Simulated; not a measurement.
Consider the substitution at a C–Si bond: `C=C([SiH3])[SiH2][SiH3]` + NH₃ → `C=C(N)[SiH2][SiH3]` + SiH₄.

Isolated molecules relaxed with PBE0-D4/def2-TZVP; ΔE leaves out vibrations. CCSD(T)/CBS adds triple-zeta CCSD(T) − MP2 to the extrapolated MP2 energy (def2 sets, frozen cores). This one scheme is used for every species. DFT in def2-TZVPP. One conformer a species, not always the lowest.

(1) Is it downhill or uphill in electronic energy at CCSD(T)/CBS, and by how much? (An estimate is asked.)

(2) What do these levels give: PBE-D4, r2SCAN-D4, PBE0-D4, ωB97X-V, PBE0, HF/def2-TZVPP, MP2/def2-TZVPP, CCSD/def2-TZVPP, MP2/def2-QZVPP, SCS-MP2/def2-QZVPP, MP2/CBS(def2), CCSD/CBS(def2)? (Best estimate.)

Largest T1 diagnostic among the species: 0.013.

Results:

(1) Computed: Uphill: ΔE = +55.0 kJ/mol.

(2) The calculation gave: PBE-D4 39.9, r2SCAN-D4 41.7, PBE0-D4 43.6, ωB97X-V 43.0, PBE0 39.9, HF/def2-TZVPP 44.6, MP2/def2-TZVPP 54.9, CCSD/def2-TZVPP 51.5, MP2/def2-QZVPP 56.9, SCS-MP2/def2-QZVPP 54.5, MP2/CBS(def2) 58.0, CCSD/CBS(def2) 54.6 kJ/mol.

In def2-TZVPP, CCSD(T) changes the Hartree–Fock value by +7.3 kJ/mol (the triples alone add +0.4 kJ/mol) and MP2 changes it by +10.4 kJ/mol. From PBE to PBE0 (25 % exact exchange), in def2-TZVPP and without D4, ΔE moves by +3.9 kJ/mol. The D4 term adds +6.2 kJ/mol with B3LYP and +3.8 kJ/mol with PBE0; it sums over pairs of atoms, weighted by their polarisabilities, and B3LYP, whose exchange is more repulsive, gets the larger term.

B3LYP here is the variant with VWN-RPA as its local correlation; programs differ in this.

Wall times of runs on species here (4 to 15 atoms): PBE0-D4/def2-TZVPP single point (4 runs), 0.45 to 3.5 s each on 2 to 4 threads, plus one NVIDIA H100 GPU for one of the runs; MP2/def2-QZVPP single point (2 runs), 5.5 to 34 s each on 2 to 4 threads, plus one NVIDIA H100 GPU for one of the runs. They ran on AMD EPYC 7R13 or Arm Neoverse V2 (where recorded). Some hosts and some GPUs were shared, and the program was a development build.
